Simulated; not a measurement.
Reaction (ligand exchange at the Al–O bond): `[CH3][Al-]1([Cl])[O]C=CC=[O+]1` + `O[SiH3]` → `[CH3][Al]([Cl])[O][SiH3]` + `O=C/C=C\O`

Isolated molecules relaxed with PBE0-D4/def2-TZVP; ΔE leaves out vibrations. CBS: MP2 limit from def2 TZ/QZ plus the TZ coupled-cluster correction, frozen cores. DFT in def2-TZVPP. B3LYP here is the variant with VWN-RPA as its local correlation; programs differ in this. One conformer a species, not always the lowest.

```tsv
level	ΔE (kJ/mol)	difference from CCSD(T)/CBS
BLYP-D4	91.9	-8.0
r2SCAN-D4	101.3	1.4
B97M-V	104.1	4.2
B3LYP-D4	99.7	-0.2
BHLYP-D4	110.8	10.9
PBE-QIDH	101.7	1.8
revPBE	79.3	-20.6
r2SCANh	101.7	1.8
LC-ωPBE	96.6	-3.3
HF/def2-SVP	115.6	15.7
CCSD(T)/def2-SVP	97.5	-2.4
HF/def2-TZVPP	114.6	14.7
SCS-MP2/def2-TZVPP	96.3	-3.6
SCS-MP2/def2-QZVPP	97.4	-2.5
HF/CBS(def2)	114.9	15.0
CCSD/CBS(def2)	102.0	2.1
CCSD(T)/CBS	99.9	0
```

Problem. What do rigid-rotor, harmonic-oscillator terms from PBE0-D4/def2-TZVP frequencies (298.15 K, 1 bar) make of the CCSD(T)/CBS value? (An estimate is asked.)

Solution. The program gave: ΔZPE = -0.1 kJ/mol, ΔH = +100.4 kJ/mol, ΔS = 51 J/(mol·K), ΔG = +85.2 kJ/mol. Modes under 50 cm⁻¹ make the entropy rough.

Largest T1 diagnostic among the species: 0.018.

In def2-TZVPP, CCSD(T) changes the Hartree–Fock value by −16.4 kJ/mol (the triples alone add −2.1 kJ/mol) and MP2 changes it by −18.2 kJ/mol. From BLYP to BHLYP (50 % exact exchange), in def2-TZVPP and without D4, ΔE moves by +24.1 kJ/mol.

CCSD(T)/CBS has its own doubt, a few kJ/mol and more with outer-core shells, so smaller differences from it don't rank the levels.

Wall times of runs on species here (6 to 14 atoms): BLYP-D4/def2-TZVPP single point (4 runs), 0.9 to 2.9 s each on 2 to 4 threads, plus one NVIDIA H100 GPU for one of the runs; PBE0-D4/def2-TZVP vibrational analysis (4 runs), 22 s to 3.7 min each on 2 to 4 threads, plus one NVIDIA H100 GPU for one of the runs. The processor was AMD EPYC 7R13 (where recorded). Some hosts and some GPUs were shared, so the times are rough. The program was a development build.
